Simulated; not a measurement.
`B[SiH](C)Cl` + HBr → `BBr` + `C[SiH2]Cl` at 700 K and 1 bar (cleavage of the B–Si bond).

Calculated with an electronic-structure code (gas phase, PBE0-D4/def2-TZVP geometries, no zero-point term in ΔE). CBS: MP2 limit from def2 TZ/QZ plus the TZ coupled-cluster correction, frozen cores. For Br outer-core shells are correlated without core-valence functions, which leaves a few kJ/mol of doubt a bond. Scalar relativity is left out up to krypton.

```tsv
species	CCSD(T)/CBS energy (Eh)	H − E (kJ/mol)	S (J/(mol·K))
`B[SiH](C)Cl`	-815.33808	252.3	456.0
HBr	-2573.91920	36.5	223.7
`BBr`	-2599.32470	85.7	289.3
`C[SiH2]Cl`	-789.97638	201.9	383.2
```

H − E and S are ideal-gas, rigid-rotor, harmonic terms from PBE0-D4/def2-TZVP, for one conformer and one mirror image of each species. 1 Eh = 2625.50 kJ/mol, R = 8.31446 J/(mol·K).

Q: By hand: ΔE, ΔH, ΔS and ΔG.

A: ΔE = (-2599.32470) + (-789.97638) − (-815.33808) − (-2573.91920) = -0.04380 Eh = -115.0 kJ/mol. Δ(H − E) = 85.7 + 201.9 − 252.3 − 36.5 = -1.2, so ΔH = -116.2 kJ/mol. ΔS = 289.3 + 383.2 − 456.0 − 223.7 = -7.2 J/(mol·K). ΔG = -116.2 − 700 × (-7.2)/1000 = -111.2 kJ/mol.

Q: By hand: the equilibrium constant, and the temperature at which ΔG would vanish if ΔH and ΔS stayed fixed.

A: log₁₀ K = −ΔG/(RT ln 10) = 8.3. ΔG = 0 at ΔH/ΔS = 16139 K, far beyond where these terms or the molecules hold.

The number of gas molecules stays the same, so ΔS is small and ΔH decides. A doubt of 5 kJ/mol in ΔE shifts log₁₀ K by 0.4 here. Other conformers and mirror images would add mixing entropy, several J/(mol·K) or more a flexible species. These are equilibria of isolated gas molecules and say nothing of rates. Largest T1 diagnostic: 0.010 (customary marks: 0.02 for closed shells, 0.045 for open ones).

Wall-clock times of runs on species here (2 to 10 atoms): PBE0-D4/def2-TZVP relaxation (4 runs), 2.5 to 86 s each; PBE0-D4/def2-TZVP vibrational analysis (4 runs), 3.5 s to 2.7 min each. They ran on 2 threads of AMD EPYC 7R13 or Arm Neoverse V2 (where recorded). Some hosts were shared, so the times are rough. The program was a development build.
